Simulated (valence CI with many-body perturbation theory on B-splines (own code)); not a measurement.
# Energy levels of Hs LXXVI

Calculated by relativistic CI+MBPT: five valence electrons over a frozen Dirac-Fock core [Ar] 3d10, a basis of 11 s, 11 p, 10 d, 8 f, 5 g, 2 h functions for each j, with the one-electron correlation potential Σ1, the two-electron term Σ2, the three-electron term Σ3, Breit, model QED; selected CI, second order for the rest, scaled by the run's own slope (own B-spline code, finite nucleus).

No measured spectrum was set against this ion. As an estimate, large intervals hold to a few tenths of a per cent, small ones and those within an open d or f shell to about a per cent. Among the levels kept, up to 2200 cm⁻¹ of a level comes from second order outside the variational space, and about a tenth of that is noise between levels of different J, which matters for small intervals.

Levels 91 to 135 of 195, with energies above the lowest level, (4s^2 4p1/2^2 4p3/2) J=3/2. "Leading %" is the weight of the configuration and term that name the level; weights of strongly mixed levels are sums over their largest components and can fall short, so below about 35 % the name and the second component can differ from the true leading terms, or belong to a minority configuration. In the jj column 3d3/2^4 stands for four electrons in 3d with j = 3/2.

```csv
No.,Configuration,Term,J,E (Ry),Leading %,g,Second component,Leading jj
91,4s4p³4f,²F,5/2,126.11,24,0.937,18 % 4s4p³4f ⁴G,4s 4p1/2^2 4p3/2 4f5/2 (80 %)
92,4s4p⁴,⁴P,3/2,126.15,76,1.532,12 % 4s4p⁴ ²D,4s 4p1/2 4p3/2^3 (90 %)
93,4s4p³4f,²D,3/2,126.68,34,0.796,27 % 4s4p³4f ⁴F,4s 4p1/2^2 4p3/2 4f5/2 (88 %)
94,4s4p³4f,²G,7/2,127.02,21,0.942,15 % 4s4p³4f ⁴H,4s 4p1/2^2 4p3/2 4f5/2 (72 %)
95,4s4p⁴,²D,5/2,127.41,59,1.285,27 % 4s4p⁴ ⁴P,4s 4p1/2 4p3/2^3 (86 %)
96,4s4p³4f,⁴G,11/2,127.83,52,1.266,24 % 4s4p³4f ⁶F,4s 4p1/2^2 4p3/2 4f7/2 (99 %)
97,4s4p³4f,⁴F,7/2,128.20,28,1.213,16 % 4s4p³4f ⁴D,4s 4p1/2^2 4p3/2 4f7/2 (93 %)
98,4s4p³4f,⁴F,9/2,128.23,41,1.228,19 % 4s4p³4f ²G,4s 4p1/2^2 4p3/2 4f7/2 (88 %)
99,4s4p⁴,²P,1/2,128.61,60,1.346,32 % 4s4p⁴ ⁴P,4s 4p1/2 4p3/2^3 (93 %)
100,4s4p³4f,²F,5/2,128.67,32,1.068,18 % 4s4p³4f ⁴F,4s 4p1/2^2 4p3/2 4f7/2 (93 %)
101,4s4p⁴,²D,3/2,128.76,43,1.056,41 % 4s4p⁴ ²P,4s 4p1/2 4p3/2^3 (89 %)
102,4s4p³4f,²D,3/2,129.38,45,0.836,22 % 4s4p³4f ⁴F,4s 4p1/2^2 4p3/2 4f7/2 (95 %)
103,4s²4p4d4f,⁴I,9/2,129.49,59,0.806,30 % 4s²4p4d4f ²H,4s^2 4p1/2 4d3/2 4f5/2 (99 %)
104,4s4p³4f,²F,7/2,129.86,36,1.098,9 % 4s4p³4f ²G,4s 4p1/2^2 4p3/2 4f7/2 (89 %)
105,4s4p³4f,²G,9/2,129.91,36,1.118,19 % 4s4p³4f ⁴F,4s 4p1/2^2 4p3/2 4f7/2 (94 %)
106,4s4p³4f,²D,5/2,130.34,33,1.182,14 % 4s4p³4f ²F,4s 4p1/2^2 4p3/2 4f7/2 (92 %)
107,4s²4p4d4f,⁴G,5/2,130.60,40,0.792,35 % 4s²4p4d4f ²F,4s^2 4p1/2 4d3/2 4f5/2 (97 %)
108,4s²4p4d4f,⁴H,7/2,130.91,48,0.802,34 % 4s²4p4d4f ²G,4s^2 4p1/2 4d3/2 4f5/2 (98 %)
109,4s²4p4d4f,²D,3/2,131.23,39,0.831,27 % 4s²4p4d4f ⁴F,4s^2 4p1/2 4d3/2 4f5/2 (96 %)
110,4s²4p4d4f,²P,1/2,132.38,40,0.988,22 % 4s²4p4d4f ⁴D,4s^2 4p1/2 4d3/2 4f5/2 (94 %)
111,4s²4p4d4f,²G,7/2,132.61,36,0.852,33 % 4s²4p4d4f ⁴H,4s^2 4p1/2 4d3/2 4f5/2 (90 %)
112,4s²4p4d4f,²F,5/2,133.33,30,0.900,15 % 4s²4p4d4f ⁴G,4s^2 4p1/2 4d3/2 4f5/2 (75 %)
113,4s²4p4d4f,²D,3/2,133.55,40,0.827,24 % 4s²4p4d4f ⁴F,4s^2 4p1/2 4d3/2 4f5/2 (93 %)
114,4s²4p4d4f,²H,9/2,133.97,26,1.017,24 % 4s²4p4d4f ⁴H,4s^2 4p1/2 4d3/2 4f7/2 (97 %)
115,4s²4p²4d,²D,3/2,134.00,28,1.176,25 % 4s²4p²4d ⁴P,4s^2 4p3/2^2 4d3/2 (87 %)
116,4s²4p²4d,²F,7/2,134.09,22,1.086,17 % 4s²4p²4d ²G,4s^2 4p3/2^2 4d3/2 (60 %)
117,4s²4p4d4f,⁴G,7/2,134.11,16,1.062,13 % 4s²4p²4d ²F,4s^2 4p1/2 4d3/2 4f7/2 (59 %)
118,4s²4p²4d,⁴D,5/2,134.17,20,1.090,18 % 4s²4p²4d ²F,4s^2 4p3/2^2 4d3/2 (73 %)
119,4s²4p²4d,⁴P,1/2,134.23,47,1.725,20 % 4s²4p²4d ²P,4s^2 4p3/2^2 4d3/2 (89 %)
120,4s²4p4d4f,⁴D,5/2,134.44,23,1.160,20 % 4s²4p4d4f ⁴F,4s^2 4p1/2 4d3/2 4f7/2 (86 %)
121,4s4p²4d²,⁴F,9/2,134.51,32,1.259,12 % 4s4p²4d² ⁶D,4s 4p1/2^2 4d5/2^2 (92 %)
122,4s²4p4d4f,⁴I,11/2,134.53,33,0.997,30 % 4s²4p4d4f ²I,4s^2 4p1/2 4d3/2 4f7/2 (97 %)
123,4s²4p4d4f,⁴P,3/2,134.73,30,1.430,19 % 4s²4p4d4f ⁴D,4s^2 4p1/2 4d3/2 4f7/2 (98 %)
124,4s4p²4d²,²D,5/2,135.13,22,1.332,12 % 4s4p²4d² ⁴P,4s 4p1/2^2 4d5/2^2 (95 %)
125,4s²4p²4d,²D,3/2,135.19,70,0.811,12 % 4s²4p²4d ⁴F,4s^2 4p3/2^2 4d3/2 (97 %)
126,4s4p²4d²,²F,7/2,135.95,25,1.088,10 % 4s4p²4d² ²G,4s 4p1/2^2 4d5/2^2 (92 %)
127,4s4p²4d²,²D,3/2,135.96,26,1.050,15 % 4s4p²4d² ⁴F,4s 4p1/2^2 4d5/2^2 (96 %)
128,4s²4p4d4f,²F,7/2,136.52,32,1.107,13 % 4s²4p4d4f ⁴G,4s^2 4p1/2 4d3/2 4f7/2 (90 %)
129,4s4p²4d²,⁴P,1/2,136.53,41,1.953,20 % 4s4p²4d² ²S,4s 4p1/2^2 4d5/2^2 (97 %)
130,4s²4p4d4f,²G,9/2,136.69,31,1.070,18 % 4s²4p4d4f ⁴H,4s^2 4p1/2 4d3/2 4f7/2 (91 %)
131,4s²4p²5s,⁴P,1/2,136.86,45,1.996,32 % 4s²4p²5s ²S,4s^2 4p1/2^2 5s (100 %)
132,4s²4p4d4f,²D,5/2,137.08,33,1.209,17 % 4s²4p4d4f ⁴D,4s^2 4p1/2 4d3/2 4f7/2 (93 %)
133,4s²4p4d4f,⁴H,9/2,141.92,32,0.970,22 % 4s²4p4d4f ²H,4s^2 4p1/2 4d5/2 4f5/2 (98 %)
134,4s²4p4d4f,⁴G,7/2,141.97,27,0.987,13 % 4s²4p4d4f ⁴F,4s^2 4p1/2 4d5/2 4f5/2 (97 %)
135,4s²4p4d4f,⁴F,5/2,142.10,31,0.942,14 % 4s²4p4d4f ⁴G,4s^2 4p1/2 4d5/2 4f5/2 (98 %)
```

Where two levels of one J and parity lie close, their mixing, g and order are uncertain.

Time and hardware: the run behind this needed 9.1 min of wall time on one thread of Arm Neoverse N1. The host was shared, so the time is rough.
